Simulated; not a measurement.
Species: Mn IV. Configuration: [Ar] 3d3 4s1 (not the ground configuration).

Method: scalar-relativistic Kohn-Sham, PBEsol, spin-polarised, spherical densities, finite nucleus; open shells are filled with parallel spins first; Fermi nuclear charge, rms radius 3.7057 fm; computed with a radial shooting solver on a logarithmic mesh with Libxc functionals.

Energy parts (eV):
| part | energy |
|---|---|
| total | -31421.778 |
| kinetic | 31768.700 |
| electron-nucleus | -74078.843 |
| Hartree | 12236.960 |
| exchange-correlation | -1348.594 |

Orbitals (lengths in bohr, moments of r in powers of bohr):
orbital  occ.  eigenvalue (eV)   <1/r>     <r^2>
1s up       1        -6468.011   24.91  0.004996
1s down     1        -6467.935   24.91  0.004996
2s up       1        -790.7605   5.295   0.09252
2s down     1        -788.9890   5.304   0.09222
2p up       3        -677.1020   5.195   0.07536
2p down     3        -675.7350   5.203   0.07503
3s up       1        -131.1938   1.696    0.8015
3s down     1        -127.2128   1.690    0.8049
3p up       3         -99.5022   1.572    0.8934
3p down     3         -95.5544   1.565    0.8989
3d up       3         -49.9499   1.298     1.193
3d down     0         -45.9783   1.288     1.219
4s up       1         -33.7641  0.5978     5.599

The highest occupied level is 4s up at -33.764 eV. The configuration is held as typed, so some empty levels lie below it. The spin density at the nucleus is 11.55 e/bohr^3 (1s 0.07, 2s -1.77, 3s 0.82, 4s 12.43). The electron density at the nucleus is 1.324e+04 e/bohr^3 (large components only). Summed over all electrons, <r^2> = 16.81 bohr^2, which gives a Langevin (diamagnetic) susceptibility term of -13.3 x 10^-6 cm^3/mol. Spin moment in Bohr magnetons: 4. The density falls to 0.001 e/bohr^3 at r = 3.39 bohr.

Timing: the calculation behind this took 0.17 s of wall time on one thread (processor not recorded).
